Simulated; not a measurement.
`Fc1c(F)c(F)c(F)c(F)c1F`, charge 0, multiplicity 1.

Question: Give a relaxed structure at PBE0-D4/def2-TZVP. (Best estimate.)

Answer: the program gave:
```xyz
12

F     0.8266    0.8796   -2.4237
C     0.4230    0.4502   -1.2402
C    -0.2226   -0.7708   -1.1297
F    -0.4349   -1.5062   -2.2077
C    -0.6456   -1.2210    0.1106
F    -1.2617   -2.3860    0.2163
C    -0.4230   -0.4501    1.2402
F    -0.8267   -0.8799    2.4236
C     0.2226    0.7708    1.1297
F     0.4350    1.5064    2.2075
C     0.6456    1.2210   -0.1106
F     1.2617    2.3860   -0.2160
```
Point group D6h.
This is one stationary point; other conformers may exist.

Wall time of a run on this molecule: PBE0-D4/def2-TZVP vibrational analysis, 2.8 min. It ran on one NVIDIA H100 GPU, with 2 threads of AMD EPYC 7R13. Shared host and GPU; development build.
